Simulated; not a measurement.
Harmonic frequencies (cm⁻¹) at PBE0-D4/def2-TZVP from the program: 75, 115, 132, 278, 280, 477, 498, 666, 701, 711, 729, 807, 871, 877, 888, 933, 946, 953, 1364, 1733, 2149, 2159, 2161, 2183, 2244, 2246, 2976.

Q: Which molecule is it?
A. `[SiH3][CH]1[NH][GeH2]1`
B. `[SiH3]/N=[CH]\[GeH3]`
C. `B/C=C/CO`
D. `C1[NH][GeH2][SiH2]1`

A: B.

Wall-clock times of runs on species here: PBE0-D4/def2-TZVP vibrational analysis (4 runs), 1.9 to 6.3 min each. They ran on 4 threads (processor not recorded). Development build of the program.
